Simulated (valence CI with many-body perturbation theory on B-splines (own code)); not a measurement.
# E1 transitions of Fm⁸⁵⁺

Computed by configuration interaction combined with many-body perturbation theory (CI+MBPT): five valence electrons over a frozen Dirac-Fock core [Ne], a basis of 11 s, 11 p, 10 d, 8 f, 5 g, 2 h functions for each j, with the one-electron correlation potential Σ1, the two-electron term Σ2, the three-electron term Σ3, Breit, model QED; selected CI, second order for the rest, scaled by the run's own slope (own B-spline code, finite nucleus).

No measured spectrum was set against this ion. As an estimate, large intervals hold to a few tenths of a per cent, small ones and those within an open d or f shell to about a per cent. Among the levels kept, up to 3500 cm⁻¹ of a level comes from second order outside the variational space, and about a tenth of that is noise between levels of different J, which matters for small intervals.

Lines 201 to 250 of 596 in falling wavelength, among levels below 4374.1 eV, chosen from the strongest by gf and those to the six lowest levels. Wavelengths and rates use the calculated energies. Electric multipoles are in the length gauge with retardation, E1 and E2 with the static RPA response of the core. Weak lines are less certain than strong ones. Lines between different terms over intervals too small for the method are left out, as are lines whose strength nearly cancels. The highest levels of a list are the least certain.

Levels are named by their leading jj configuration (3d3/2^4 stands for four electrons in 3d with j = 3/2), which in mixed levels can hold well under half, so a name can repeat and another be missing. Letters in brackets count levels of one name in rising energy.

| λ vac (nm) | Upper | Lower | A (s⁻¹) | log gf | Branch % |
| --- | --- | --- | --- | --- | --- |
| 1.729 | (3s^2 3p3/2 3d3/2 3d5/2) J=9/2 [b] | (3s^2 3p3/2^2 3d3/2) J=7/2 | 2.77e+12 | 0.09 | 4.7 |
| 1.726 | (3s^2 3p3/2 3d3/2 3d5/2) J=5/2 [d] | (3s^2 3p3/2^2 3d3/2) J=3/2 [a] | 2.75e+11 | -1.13 | 0.4 |
| 1.718 | (3s 3p1/2^2 3d3/2 3d5/2) J=5/2 [b] | (3s 3p1/2^2 3p3/2 3d3/2) J=5/2 [a] | 4.02e+11 | -0.97 | 24.6 |
| 1.698 | (3s^2 3p1/2 3p3/2 3d5/2) J=1/2 | (3s^2 3p1/2 3p3/2^2) J=3/2 | 2.05e+11 | -1.75 | 8.8 |
| 1.370 | (3s^2 3p1/2 3p3/2^2) J=5/2 | (3s^2 3p1/2^2 3d5/2) J=5/2 | 6.58e+08 | -3.95 | 2.9 |
| 0.9910 | (3s^2 3p1/2 3p3/2^2) J=5/2 | (3s^2 3p1/2^2 3d3/2) J=3/2 | 1.34e+10 | -2.93 | 59.2 |
| 0.8088 | (3s 3p1/2^2 3p3/2 3d3/2) J=7/2 | (3s^2 3p1/2^2 3d5/2) J=5/2 | 1.06e+11 | -2.08 | 53.4 |
| 0.7974 | (3s 3p1/2^2 3p3/2 3d3/2) J=3/2 [b] | (3s^2 3p1/2^2 3d5/2) J=5/2 | 1.26e+10 | -3.32 | 0.2 |
| 0.7954 | (3s^2 3p1/2 3d3/2^2) J=5/2 | (3s^2 3p1/2^2 3d5/2) J=5/2 | 1.52e+10 | -3.06 | 0.4 |
| 0.7758 | (3s 3p1/2^2 3p3/2 3d3/2) J=5/2 [b] | (3s^2 3p1/2^2 3d5/2) J=5/2 | 7.40e+09 | -3.40 | 0.0 |
| 0.7446 | (3s^2 3p1/2 3d3/2^2) J=3/2 | (3s^2 3p1/2^2 3d5/2) J=5/2 | 1.65e+10 | -3.26 | 0.0 |
| 0.6883 | (3s 3p1/2 3p3/2^2 3d5/2) J=7/2 [a] | (3s^2 3p1/2 3p3/2 3d5/2) J=5/2 [b] | 2.85e+12 | -0.79 | 28.0 |
| 0.6799 | (3s 3p1/2 3p3/2^2 3d5/2) J=7/2 [a] | (3s^2 3p1/2 3p3/2 3d5/2) J=5/2 [a] | 1.15e+12 | -1.20 | 11.3 |
| 0.6789 | (3s 3p1/2 3p3/2^2 3d3/2) J=5/2 [b] | (3s^2 3p1/2 3p3/2 3d3/2) J=3/2 [c] | 3.70e+12 | -0.81 | 8.8 |
| 0.6786 | (3s 3p1/2 3p3/2^2 3d5/2) J=9/2 [b] | (3s^2 3p1/2 3p3/2 3d5/2) J=7/2 [b] | 3.48e+12 | -0.62 | 42.2 |
| 0.6755 | (3s 3p1/2 3p3/2^3) J=3/2 [a] | (3s^2 3p1/2 3p3/2^2) J=1/2 | 4.71e+11 | -1.89 | 3.1 |
| 0.6729 | (3s 3p1/2 3p3/2^2 3d3/2) J=1/2 [a] | (3s^2 3p1/2 3p3/2 3d3/2) J=1/2 [a] | 6.08e+12 | -1.08 | 52.8 |
| 0.6725 | (3s 3p1/2 3p3/2^2 3d5/2) J=9/2 [a] | (3s^2 3p1/2 3p3/2 3d5/2) J=7/2 [a] | 8.16e+12 | -0.26 | 95.2 |
| 0.6725 | (3s 3p1/2 3p3/2^2 3d5/2) J=1/2 [b] | (3s^2 3p1/2 3p3/2 3d5/2) J=3/2 [b] | 6.03e+12 | -1.09 | 45.6 |
| 0.6722 | (3s 3p1/2 3p3/2^2 3d3/2) J=5/2 [a] | (3s^2 3p1/2 3p3/2 3d3/2) J=3/2 [b] | 2.78e+12 | -0.95 | 29.0 |
| 0.6712 | (3s 3p1/2 3p3/2^2 3d3/2) J=5/2 [c] | (3s^2 3p1/2 3p3/2 3d3/2) J=3/2 [c] | 2.08e+12 | -1.07 | 3.9 |
| 0.6704 | (3s 3p1/2 3p3/2^2 3d5/2) J=7/2 [a] | (3s^2 3p1/2 3p3/2 3d5/2) J=7/2 [a] | 5.82e+12 | -0.50 | 57.4 |
| 0.6701 | (3s 3p1/2 3p3/2^2 3d3/2) J=7/2 [b] | (3s^2 3p1/2 3p3/2 3d3/2) J=5/2 [b] | 1.97e+12 | -0.97 | 6.2 |
| 0.6698 | (3s 3p1/2 3p3/2^2 3d3/2) J=3/2 [a] | (3s^2 3p1/2 3p3/2 3d3/2) J=3/2 [a] | 4.06e+12 | -0.96 | 53.4 |
| 0.6697 | (3s 3p1/2 3p3/2^2 3d3/2) J=1/2 [a] | (3s 3p1/2^2 3p3/2^2) J=1/2 | 4.09e+12 | -1.26 | 35.5 |
| 0.6689 | (3s 3p1/2 3p3/2^2 3d3/2) J=3/2 [e] | (3s^2 3p1/2 3p3/2 3d3/2) J=1/2 [b] | 4.85e+12 | -0.89 | 6.8 |
| 0.6687 | (3p1/2^2 3p3/2^2 3d3/2) J=7/2 | (3s 3p1/2^2 3p3/2 3d3/2) J=5/2 [b] | 3.23e+12 | -0.76 | 10.8 |
| 0.6685 | (3s 3p1/2 3p3/2^2 3d3/2) J=5/2 [a] | (3s^2 3p1/2 3p3/2 3d3/2) J=5/2 [a] | 2.44e+12 | -1.01 | 25.5 |
| 0.6673 | (3s 3p1/2 3p3/2^2 3d5/2) J=7/2 [b] | (3s^2 3p1/2 3p3/2 3d5/2) J=7/2 [b] | 1.06e+12 | -1.25 | 8.5 |
| 0.6669 | (3s 3p1/2 3p3/2^3) J=3/2 [a] | (3s^2 3p1/2 3p3/2^2) J=5/2 | 4.03e+11 | -1.97 | 2.7 |
| 0.6661 | (3s 3p1/2 3p3/2^2 3d5/2) J=11/2 | (3s^2 3p1/2 3p3/2 3d5/2) J=9/2 | 6.59e+12 | -0.28 | 98.9 |
| 0.6660 | (3s 3p1/2 3p3/2^2 3d5/2) J=1/2 [a] | (3s^2 3p1/2 3p3/2 3d5/2) J=3/2 [a] | 8.30e+12 | -0.96 | 74.1 |
| 0.6659 | (3s 3p1/2^2 3p3/2 3d3/2) J=5/2 [a] | (3s^2 3p1/2^2 3d3/2) J=3/2 | 1.27e+11 | -2.30 | 56.9 |
| 0.6652 | (3s 3p1/2 3p3/2^2 3d5/2) J=9/2 [b] | (3s^2 3p1/2 3p3/2 3d5/2) J=9/2 | 4.69e+12 | -0.51 | 56.8 |
| 0.6652 | (3s 3p1/2 3p3/2^2 3d5/2) J=7/2 [b] | (3s^2 3p1/2 3p3/2 3d5/2) J=5/2 [b] | 3.29e+12 | -0.76 | 26.2 |
| 0.6650 | (3s 3p1/2^2 3p3/2 3d3/2) J=3/2 [a] | (3s^2 3p1/2^2 3d3/2) J=3/2 | 9.26e+11 | -1.61 | 88.1 |
| 0.6645 | (3s 3p1/2^2 3p3/2 3d5/2) J=5/2 | (3s^2 3p1/2^2 3d5/2) J=5/2 | 3.36e+12 | -0.88 | 74.6 |
| 0.6642 | (3s 3p1/2^2 3p3/2^2) J=5/2 | (3s^2 3p1/2^2 3p3/2) J=3/2 | 4.84e+12 | -0.72 | 98.7 |
| 0.6640 | (3s 3p1/2 3p3/2^2 3d3/2) J=5/2 [a] | (3s^2 3p1/2 3p3/2 3d3/2) J=3/2 [a] | 4.03e+12 | -0.80 | 42.0 |
| 0.6635 | (3s 3p1/2 3p3/2^2 3d5/2) J=9/2 [c] | (3s^2 3p1/2 3p3/2 3d5/2) J=7/2 [b] | 7.28e+12 | -0.32 | 39.2 |
| 0.6633 | (3s 3p1/2^2 3p3/2 3d3/2) J=1/2 [a] | (3s^2 3p1/2^2 3d3/2) J=3/2 | 1.36e+11 | -2.75 | 58.4 |
| 0.6624 | (3s 3p1/2 3p3/2^2 3d3/2) J=7/2 [a] | (3s^2 3p1/2 3p3/2 3d3/2) J=5/2 [a] | 1.12e+13 | -0.23 | 75.1 |
| 0.6619 | (3s 3p1/2 3p3/2^2 3d3/2) J=5/2 [e] | (3s^2 3p1/2 3p3/2 3d3/2) J=3/2 [c] | 5.60e+12 | -0.66 | 8.4 |
| 0.6615 | (3s 3p1/2 3p3/2^2 3d3/2) J=7/2 [c] | (3s^2 3p1/2 3p3/2 3d3/2) J=5/2 [b] | 1.47e+13 | -0.11 | 23.8 |
| 0.6615 | (3s 3p1/2 3p3/2^2 3d5/2) J=3/2 [b] | (3s^2 3p1/2 3p3/2 3d5/2) J=5/2 [b] | 4.05e+12 | -0.97 | 26.8 |
| 0.6615 | (3s 3p1/2 3p3/2^3) J=3/2 [a] | (3s^2 3p1/2 3p3/2^2) J=3/2 | 1.42e+13 | -0.43 | 93.8 |
| 0.6612 | (3s 3p1/2 3p3/2^2 3d3/2) J=9/2 | (3s^2 3p1/2 3p3/2 3d3/2) J=7/2 | 1.22e+13 | -0.10 | 98.4 |
| 0.6610 | (3s 3p1/2 3p3/2 3d3/2^2) J=3/2 [g] | (3s^2 3p1/2 3d3/2^2) J=3/2 | 7.61e+12 | -0.70 | 9.1 |
| 0.6610 | (3s 3p1/2^2 3p3/2 3d5/2) J=7/2 [a] | (3s^2 3p1/2^2 3d5/2) J=5/2 | 5.64e+11 | -1.53 | 25.0 |
| 0.6609 | (3s 3p1/2 3p3/2^2 3d5/2) J=5/2 [d] | (3s^2 3p1/2 3p3/2 3d5/2) J=3/2 [b] | 2.59e+12 | -0.99 | 21.6 |

The run behind this took 2.1 min (wall time) on one thread of Intel Xeon Platinum 8488C (Sapphire Rapids). The host was shared with other jobs.
